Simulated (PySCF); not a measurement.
All of these have the formula C5H9ClOSi. Method used: PySCF 2.14.0, density-fitted response routines, TDDFT CAM-B3LYP/def2-SVPD, vertical, gas phase, core orbitals frozen in the response. Geometries: GFN2-xTB; one conformer of each isolated species. Triplets are in the Tamm–Dancoff approximation.

A. `COC1=C[C@@H](Cl)[SiH2]C1`
B. `C[SiH2]/C=C(/Cl)C(C)=O`
C. `CO[C@H]1C=C1[SiH2]CCl`
D. `C#C[Si@@H](Cl)[C@@H](C)OC`

Lowest singlet levels (six at most, fewer where fewer were computed) with oscillator strengths:

1. 204 nm (f 0.175); 194 nm (f 0.015); 189 nm (f 0.121); 186 nm (f 0.002); 179 nm (f 0.021); 176 nm (f 0.015); T1 4.31 eV
2. 313 nm (f 0.000); 245 nm (f 0.152); 221 nm (f 0.003); 203 nm (f 0.011); 190 nm (f 0.031); 186 nm (f 0.010); T1 3.23 eV
3. 206 nm (f 0.000); 196 nm (f 0.003); 195 nm (f 0.000); 182 nm (f 0.002); 172 nm (f 0.007); 168 nm (f 0.003); T1 5.01 eV
4. 237 nm (f 0.001); 204 nm (f 0.024); 191 nm (f 0.112); 184 nm (f 0.027); 173 nm (f 0.028); 172 nm (f 0.005); T1 4.15 eV

Task: Which spectrum belongs to which structure?

Result: 1 = A, 2 = B, 3 = D, 4 = C.
- A: S1 at 6.07 eV, HOMO→LUMO (88%); Löwdin shares by element: HOMO carbon 53% or more, oxygen 19%, chlorine 11% (atoms not listed hold the other 17%); LUMO carbon 42% or more, chlorine 27% (atoms not listed hold the other 31%); HOMO -8.09 and LUMO 0.96 eV.
- B: S1 at 3.96 eV, HOMO-1→LUMO (78%), HOMO→LUMO (8%); Löwdin shares by element: HOMO carbon 42% or more, chlorine 26%, oxygen 9% (atoms not listed hold the other 22%); LUMO carbon 61% or more, oxygen 17% (atoms not listed hold the other 22%); HOMO -9.17 and LUMO -1.23 eV.
- C: S1 at 5.22 eV, HOMO→LUMO (77%); Löwdin shares by element: HOMO oxygen 40%, carbon 34% or more (atoms not listed hold the other 26%); LUMO carbon 55% or more, silicon 17%, hydrogen 6% or more (atoms not listed hold the other 23%); HOMO -8.73 and LUMO 0.24 eV.
- D: S1 at 6.02 eV, HOMO-1→LUMO (42%), HOMO-3→LUMO (27%), HOMO-2→LUMO+1 (12%); Löwdin shares by element: HOMO oxygen 53%, carbon 28% or more (atoms not listed hold the other 20%); LUMO carbon 43% or more, silicon 20%, chlorine 17% (atoms not listed hold the other 19%); HOMO -9.07 and LUMO 0.57 eV.
A and D have S1 within 0.06 eV of each other; their strongest listed levels stand at 6.07 eV (f 0.175) and 7.23 eV (f 0.007).

Run times: 4 timed runs behind this (TDDFT CAM-B3LYP/def2-SVPD; inputs of 17 atoms) took 2 to 2.3 min of wall time each, on one thread of Arm Neoverse N1. The hosts were shared with other jobs, which can slow a run.
